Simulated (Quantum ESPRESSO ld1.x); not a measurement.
Values are calculated unless marked as measured or tabulated.
Species: Pa+. Configuration: [Rn] 5f2 7s2. Level of theory: scalar-relativistic Kohn-Sham, LDA (Slater exchange, Perdew-Wang correlation), spin-polarised, spherical densities, point nucleus, Perdew-Zunger self-interaction correction; open shells are filled with parallel spins first (ld1.x of Quantum ESPRESSO 7.5).

Unscreened Slater integrals over Kohn-Sham orbitals (eV). They are taken over the spin-up orbitals.

\begin{tabular}{lr}
integral & value \\ \hline
F0(7s,7s) & 6.5581 \\
F0(7s,5f) & 8.1689 \\
G3(7s,5f) & 0.67971 \\
F0(7s,6p) & 7.9793 \\
G1(7s,6p) & 0.85540 \\
F0(7s,6s) & 8.1826 \\
G0(7s,6s) & 0.36142 \\
F0(5f,5f) & 16.398 \\
F2(5f,5f) & 7.9929 \\
F4(5f,5f) & 5.1467 \\
F6(5f,5f) & 3.7503 \\
F0(5f,6p) & 14.317 \\
F2(5f,6p) & 6.7160 \\
G2(5f,6p) & 5.0141 \\
G4(5f,6p) & 3.6064 \\
F0(5f,6s) & 16.208 \\
G3(5f,6s) & 5.5231 \\
F0(6p,6p) & 13.235 \\
F2(6p,6p) & 7.2066 \\
F0(6p,6s) & 14.448 \\
G1(6p,6s) & 9.0020 \\
F0(6s,6s) & 16.238 \\
\end{tabular}

Derived for the open shells (J is the average intra-shell exchange parameter used in DFT+U). 5f: F4/F2 = 0.644, F6/F2 = 0.469, J = (286 F2 + 195 F4 + 250 F6)/6435 = 0.6569 eV.

Cost: the calculation behind this needed 4.5 s of wall time on one thread (processor not recorded).
